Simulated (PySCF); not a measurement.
A side-by-side comparison of computed properties.

First species: C4H12NPSi.
Numbering: `[CH3:1][CH2:2][CH2:3]/[CH:4]=[N:5]/[SiH2:6][PH2:7]` (hydrogens: H8, H9, H10 on C1; H11, H12 on C2; H13, H14 on C3; H15 on C4; H16, H17 on Si6; H18, H19 on P7)

Second species: C4H6F2O2Si.
InChI=1S/C4H6F2O2Si/c5-3-1-9-4(3,6)8-2-7/h2-3H,1,9H2/t3-,4+/m0/s1

Levels: CAM-B3LYP/def2-SVPD for dipole moment, HOMO energy, LUMO energy, HOMO–LUMO gap, static isotropic polarisability and electronic spatial extent ⟨r²⟩ about the centre of nuclear charge; TDDFT CAM-B3LYP/def2-SVPD for lowest singlet excitation; TDA CAM-B3LYP/def2-SVPD for lowest triplet excitation (Tamm–Dancoff); GFN2-xTB for rotational constant A and rotational constant C. Geometries: GFN2-xTB. Each species is one conformer at its optimised geometry, gas phase, non-relativistic unless stated. Electronic properties by PySCF.

The conformers computed, where there is a choice (atom-mapped SMILES and torsion angles):
- `[CH3:1][CH2:2][CH2:3]/[CH:4]=[N:5]/[SiH2:6][PH2:7]`: C1–C2–C3–C4 66°, C2–C3–C4–N5 -111°, C4–N5–Si6–P7 -97°, H–P7–Si6–N5 -61°, H–P7–Si6–N5 -154°
- `[O:1]=[CH:2][O:3][C@@:4]1([F:5])[SiH2:6][CH2:7][C@@H:8]1[F:9]`: O1–C2–O3–C4 -5°, C2–O3–C4–F5 -98°

| property | column X | column Y |
| --- | --- | --- |
| dipole moment | 1.66 D | 2.63 D |
| HOMO energy | -8.28 eV | -9.41 eV |
| LUMO energy | 0.31 eV | 0.31 eV |
| HOMO–LUMO gap | 8.59 eV | 9.72 eV |
| lowest singlet excitation | 4.18 eV | 5.74 eV |
| lowest triplet excitation (Tamm–Dancoff) | 3.64 eV | 5.27 eV |
| static isotropic polarisability | 111.3 au | 76.8 au |
| electronic spatial extent ⟨r²⟩ about the centre of nuclear charge | 1636 bohr² | 1229 bohr² |
| rotational constant A | 2.655 GHz | 2.205 GHz |
| rotational constant C | 0.708 GHz | 0.970 GHz |

Problem. Which column belongs to which species?

Solution. Column X is the first species and column Y the second. The first has 19 atoms and 72 electrons, the second 15 and 78.

Problem. How does each property change from the first species to the second?

Solution. dipole moment +0.97 D; HOMO energy -1.13 eV; LUMO energy 0.00 eV; HOMO–LUMO gap +1.13 eV; lowest singlet excitation +1.56 eV; lowest triplet excitation (Tamm–Dancoff) +1.63 eV; static isotropic polarisability -34.5 au; electronic spatial extent ⟨r²⟩ about the centre of nuclear charge -407 bohr²; rotational constant A -0.450 GHz; rotational constant C +0.262 GHz.

On the first: The dipole equals about 5.5 × 10⁻³⁰ C·m (1 D = 3.33564 × 10⁻³⁰ C·m). The 8 singlets span 4.18 to 7.27 eV, and their oscillator strengths add up to 0.42.

On the second: S1 lies 3.98 eV below the HOMO–LUMO gap; its leading configuration is HOMO→LUMO, weight 0.65. The polarisability is 11.38 Å³ as a volume (1 au = 0.148185 Å³), or 0.98 au for each of the 78 electrons.

Time and hardware: of two timed runs behind this (TDDFT CAM-B3LYP/def2-SVPD; inputs of 15 to 19 atoms), the shorter took 60 s of wall time and the longer 2.3 min, on one thread of Arm Neoverse N1 or Arm Neoverse V1. The hosts were shared with other jobs.
